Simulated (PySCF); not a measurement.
HOMO–LUMO gap of the Kohn–Sham levels of molecules with a metal or metalloid centre, at PBE and at PBE0.

Values in eV, from PySCF. Where two bases are given, the first is that of PBE. PBE0 is a level with its own limits.

```tsv
system	basis	PBE	PBE0	PBE − PBE0
C[Si](C)(O)CC[SiH3] singlet	def2-SVP	6.44	8.55	-2.12
Al(OH)3(OH2) singlet	def2-TZVP	5.59	8.21	-2.62
C[SiH2]c1ccc([Si](F)(F)F)cc1 singlet	def2-SVP	4.65	6.48	-1.83
In(Br)2(Et) singlet	def2-TZVP	4.05	6.03	-1.98
B(Cl)(F)(iPr) singlet	def2-TZVP	5.77	8.16	-2.40
B(OH)(OMe)(iPr) singlet	def2-SVP	7.11	9.60	-2.49
Se(F)(I) singlet	def2-TZVP	1.91	3.91	-2.00
Br[SiH2]c1ccccc1 singlet	def2-TZVP	4.87	6.74	-1.87
CC(=O)[SiH2]CC=O singlet	def2-TZVP	3.14	5.70	-2.56
N[SiH2][SiH2][Si](Cl)(Cl)Cl singlet	def2-TZVP	4.13	6.21	-2.08
B/C=C\Cl singlet	def2-TZVP	3.58	5.57	-1.99
N#Cc1ccc([SiH3])cc1 singlet	def2-TZVP	4.17	5.97	-1.80
FC(F)(F)C[SiH3] singlet	def2-TZVP	7.84	10.08	-2.24
COC(=O)[SiH2]O[SiH3] singlet	def2-TZVP	4.60	7.15	-2.55
COc1ccccc1O[SiH3] singlet	def2-SVP	4.25	6.19	-1.94
OB(O)[SiH2]C[SeH] singlet	def2-TZVP	3.66	5.74	-2.08
CC(C)(C)/C=C\B(O)O singlet	def2-SVP	5.14	7.30	-2.16
c1cncc(Sc2ccc[se]2)c1 singlet	def2-SVP	3.25	5.07	-1.82
B[SiH2]CC(F)(F)F singlet	def2-TZVP	3.95	6.24	-2.29
C=Cc1ccccc1[SeH] singlet	def2-SVP	3.19	5.03	-1.84
CC(C)(C)C[SiH2]C(=O)O singlet	def2-SVP	4.52	7.11	-2.60
COC(=O)c1ccc([SiH3])cc1 singlet	def2-SVP	3.94	6.07	-2.13
CCC[SiH2]F singlet	def2-TZVP	6.56	8.78	-2.21
c1csc(Sc2ccc[se]2)c1 singlet	def2-SVP	3.08	4.86	-1.77
```

The mean difference from PBE0 is -2.14 eV (median -2.10) and the mean absolute one 2.14 eV (median 2.10); PBE lies above in 0 and below in 24 of 24 cases. It is closest for c1csc(Sc2ccc[se]2)c1 singlet (-1.77), N#Cc1ccc([SiH3])cc1 singlet (-1.80), c1cncc(Sc2ccc[se]2)c1 singlet (-1.82) and furthest off for Al(OH)3(OH2) singlet (-2.62), CC(C)(C)C[SiH2]C(=O)O singlet (-2.60), CC(=O)[SiH2]CC=O singlet (-2.56).
